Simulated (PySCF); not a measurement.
One formula, C6H7FSSi, several structures.

PySCF, CAM-B3LYP/def2-SVPD, density fitting, gas phase; each molecule at its own GFN2-xTB geometry, one conformer. Singlet excitations by full TDDFT with frozen cores and triplets by Tamm–Dancoff TDDFT. 

Torsions of the conformers computed, which needn't be the lowest (atom-mapped SMILES):
- `[CH:1]#[C:2][Si@:3]([F:4])([C:5]#[C:6][CH3:7])[S:8][CH3:9]`: C2–Si3–S8–C9 64°

The conformers of `C#CC1=CS[C@@H](F)[SiH2]C1`, `C#CC1=CS[C@H](F)C[SiH2]1`, `C#C[C@@H]1C[Si@@H](F)CC1=S` and `C#CC1=CS[Si@H](F)CC1` aren't listed.

Reference: `C#CC1=CS[C@@H](F)[SiH2]C1`, with HOMO energy -7.50 eV, LUMO energy 0.11 eV, lowest singlet excitation 4.93 eV, lowest triplet excitation 3.15 eV and mean polarisability 117.3 au.

Changes against it:

| molecule | Δ electronic energy (kcal/mol) | Δ HOMO energy (eV) | Δ LUMO energy (eV) | Δ lowest singlet excitation (eV) | Δ lowest triplet excitation (eV) | Δ mean polarisability (au) |
| --- | --- | --- | --- | --- | --- | --- |
| C#CC1=CS[Si@H](F)CC1 | -64.9 | -0.24 | -0.22 | +0.01 | -0.03 | -3.8 |
| C#C[Si@](F)(C#CC)SC | -46.8 | -0.77 | -0.12 | +0.08 | +1.60 | -4.2 |

Rows whose labels were lost:

| row | Δ electronic energy (kcal/mol) | Δ HOMO energy (eV) | Δ LUMO energy (eV) | Δ lowest singlet excitation (eV) | Δ lowest triplet excitation (eV) | Δ mean polarisability (au) |
| --- | --- | --- | --- | --- | --- | --- |
| P | -46.0 | -0.35 | -1.31 | -2.45 | -1.11 | -8.7 |
| Q | -5.9 | -0.12 | -0.30 | -0.21 | -0.14 | -0.2 |

Q: Which row belongs to which of `C#CC1=CS[C@H](F)C[SiH2]1` and `C#C[C@@H]1C[Si@@H](F)CC1=S`?

A: P = `C#C[C@@H]1C[Si@@H](F)CC1=S` and Q = `C#CC1=CS[C@H](F)C[SiH2]1`. P and Q are told apart most clearly by the electronic energy (-46.0 against -5.9 kcal/mol).

Q: Which row has the smallest HOMO–LUMO gap and which the largest, and does the HOMO or the LUMO shift more there?

A: Smallest, counted from the reference: P, -0.96 eV (HOMO -0.35, LUMO -1.31), the larger shift being that of the LUMO. Largest: `C#C[Si@](F)(C#CC)SC`, +0.65 eV (HOMO -0.77, LUMO -0.12), the larger shift being that of the HOMO.

Run times: 5 timed runs behind this (TDDFT CAM-B3LYP/def2-SVPD; inputs of 16 atoms) took 2.2 to 2.6 min of wall time each (median 2.3 min), on one thread of Arm Neoverse N1. The hosts were shared with other jobs.
